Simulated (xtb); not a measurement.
xtb input (GFN1-xTB):

```bash
xtb mol.xyz --gfn 1 --sp --chrg 0 --uhf 1
```
mol.xyz:
```
2

Te    -0.00000000    -0.00000000    -0.57649326
Cl     0.00000000     0.00000000     1.76339116
```

End of the output:

```
         :::::::::::::::::::::::::::::::::::::::::::::::::::::
         ::                     SUMMARY                     ::
         :::::::::::::::::::::::::::::::::::::::::::::::::::::
         :: total energy              -7.993999240829 Eh    ::
         :: gradient norm              0.001811905224 Eh/a0 ::
         :: HOMO-LUMO gap              2.779911987818 eV    ::
         ::.................................................::
         :: SCC energy                -7.997131947361 Eh    ::
         :: -> electrostatic           0.002052124911 Eh    ::
         :: repulsion energy           0.003597516279 Eh    ::
         :: dispersion energy         -0.000464809747 Eh    ::
         :: halogen bond corr.         0.000000000000 Eh    ::
         :: add. restraining           0.000000000000 Eh    ::
         :: total charge              -0.000000000000 e     ::
         :::::::::::::::::::::::::::::::::::::::::::::::::::::

           -------------------------------------------------
          |                Property Printout                |
           -------------------------------------------------

    * Orbital Energies and Occupations

         #    Occupation            Energy/Eh            Energy/eV
      -------------------------------------------------------------
         1        2.0000           -1.1358565             -30.9082
         2        2.0000           -0.8938341             -24.3225
         3        2.0000           -0.5015826             -13.6488
         4        2.0000           -0.4762060             -12.9582
         5        2.0000           -0.4762060             -12.9582
         6        1.5000           -0.3844741             -10.4621
         7        1.5000           -0.3844741             -10.4621 (HOMO)
         8                         -0.2823142              -7.6822 (LUMO)
         9                         -0.0398429              -1.0842
        10                         -0.0398429              -1.0842
        11                         -0.0316125              -0.8602
        12                         -0.0316125              -0.8602
        13                         -0.0302519              -0.8232
        14                         -0.0302519              -0.8232
        15                          0.0047005               0.1279
        16                          0.0229262               0.6239
        17                          0.0229262               0.6239
        18                          0.3080312               8.3820
      -------------------------------------------------------------
                  HL-Gap            0.1021599 Eh            2.7799 eV
             Fermi-level           -0.3589341 Eh           -9.7671 eV
Note: The following floating-point exceptions are signalling: IEEE_UNDERFLOW_FLAG IEEE_DENORMAL
normal termination of xtb

  Mulliken/CM5 charges         n(s)   n(p)   n(d)
     1Te    0.10658  0.12414   1.999  3.797  0.098
     2Cl   -0.10658 -0.12414   1.956  5.144  0.007

Wiberg/Mayer (AO) data.
largest (>0.10) Wiberg bond orders for each atom

 ---------------------------------------------------------------------------
     #   Z sym  total        # sym  WBO       # sym  WBO       # sym  WBO
 ---------------------------------------------------------------------------
     1  52 Te   1.201 --     2 Cl   1.201
     2  17 Cl   1.201 --     1 Te   1.201
 ---------------------------------------------------------------------------

Topologies differ in total number of bonds
Writing topology from bond orders to xtbtopo.mol

 dipole moment from electron density (au)
     X       Y       Z
  -0.0000   0.0000  -0.8335  total (Debye):    2.119

           -------------------------------------------------
          | TOTAL ENERGY               -7.993999240829 Eh   |
          | GRADIENT NORM               0.001811905224 Eh/α |
          | HOMO-LUMO GAP               2.779911987818 eV   |
           -------------------------------------------------

------------------------------------------------------------------------
------------------------------------------------------------------------
 total:
 SCF:
```
